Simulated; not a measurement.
Results of a calculation; reference values are marked as such.
Numerical settings for neutral oganesson, [Rn] 5f14 6d10 7s2 7p6. Level of theory: scalar-relativistic Kohn-Sham, PBEsol, spin-unpolarised, spherical densities, point nucleus (a radial shooting solver on a logarithmic mesh with Libxc functionals). The defaults (mesh step 0.008 in ln r, mesh end at 40 bohr or more with all orbitals vanishing there, Anderson mixing 0.5 over 9 steps, residual threshold near 1e-9 with the energy settled to 1e-9 hartree or 1e-11 of itself, here a cap of 95 iterations) give E = -54480.527 hartree and 7p at -7.127 eV in 14 iterations. Run on one thread of a shared host, so times are rough (Arm Neoverse N1): 0.3 s of CPU time, 0.3 s wall, 14 iterations on 2728 mesh points. Changes against that run (0 stands for a change within the tolerance of the run):

| setting | iterations | converged | E (mhartree) | e(7p) (meV) | CPU (s) |
|---|---|---|---|---|---|
| mesh step in ln r 0.12 | 4 | no | diverged | - | 0.02 |
| mesh step in ln r 0.003 | 14 | yes | 0 | 0 | 0.77 |
| mesh step in ln r 0.08 | 2 | no | diverged | - | 0.02 |
| mesh end (bohr) 400 | 14 | yes | 0 | 0 | 0.3 |
| mesh end (bohr) 8 | 14 | yes | +2.39 | +99 | 0.28 |
| residual threshold 0.001 | 11 | yes | 0 | -0.0966 | 0.26 |
| residual threshold 1e-13 | 22 | yes | 0 | 0 | 0.37 |
| mixing 0.01 | 28 | yes | 0 | 0 | 0.53 |
| linear mixing, mixing 1 | 95 | no | +4.03e+05 | -9.8e+05 | 5.3 |
| linear mixing, mixing 0.05 | 95 | no | -80.5 | -26.7 | 1.9 |
| mixing history 2 | 21 | yes | 0 | 0 | 0.4 |
| iteration cap 2 | 2 | no | -7.11e+03 | -4.37e+03 | 0.07 |

Settings that end as converged yet miss the energy by more than 1 mhartree: mesh end (bohr) 8 (+0.00239 hartree). A mesh that ends early acts as a hard wall.
